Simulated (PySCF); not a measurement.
# A survey of $^{31}$P NMR shifts

Averaged over atoms made equivalent by symmetry, fast rotation or ring inversion, single conformer, no relativistic terms, no solvent. GFN2-xTB structure; PBE0/pcSseg-1 with gauge-including orbitals; PySCF 2.14.

Shieldings were converted by a linear fit to measured shifts: $^{31}$P: δ = 270.09 − 0.828σ (rms 18.1 ppm, 64 shifts vs H3PO4, solution or neat liquid). Occasional misses reach two or three times the rms, and more in compound classes unlike the fitted ones.

**Question.** Give the $^{31}$P shifts of `O=P1(CP)CCOCC1`, `CCN(C#P)CC`, `COC[P@@H](=O)/C=C/PC`.

**Answer.** 
```
                                                       compound                                            environment  δ (ppm)
 [O:1]=[P:2]1([CH2:3][PH2:4])[CH2:5][CH2:6][O:7][CH2:8][CH2:9]1  P2: phosphorus bonded to 3 C, O, in a 6-membered ring      8.6
 [O:1]=[P:2]1([CH2:3][PH2:4])[CH2:5][CH2:6][O:7][CH2:8][CH2:9]1                        P4: phosphorus bonded to C, 2 H   -180.9
                                                     CCN(C#P)CC                                 phosphorus bonded to C    -62.5
[CH3:1][O:2][CH2:3][P@@H:4](=[O:5])/[CH:6]=[CH:7]/[PH:8][CH3:9]                     P4: phosphorus bonded to 2 C, O, H     -6.6
[CH3:1][O:2][CH2:3][P@@H:4](=[O:5])/[CH:6]=[CH:7]/[PH:8][CH3:9]                        P8: phosphorus bonded to 2 C, H    -63.5
```

**Question.** Match the shifts 197.0, 92.8, -39.0, -63.4 ppm to `C=P1(N(C)C)C=C1`, `N=P1(C2CC2)CC1`, `COc1cccc(F)p1`, `C[Si](C)(C)c1cpcs1`.

**Answer.** 197.0: C[Si](C)(C)c1cpcs1 (phosphorus bonded to 2 C, in a 5-membered ring); 92.8: COc1cccc(F)p1 (phosphorus bonded to 2 C, in a 6-membered ring); -39.0: C=P1(N(C)C)C=C1 (phosphorus bonded to 3 C, N, in a 3-membered ring); -63.4: N=P1(C2CC2)CC1 (phosphorus bonded to 3 C, N, in a 3-membered ring).

Time and hardware: 7 timed runs behind this (PBE0/pcSseg-1 NMR shielding; inputs of 15 to 21 atoms) took 28 s to 2.9 min of wall time each (median 47 s), on one thread of Arm Neoverse V1 or Intel Xeon Platinum 8488C (where recorded). Some hosts were shared with other jobs.
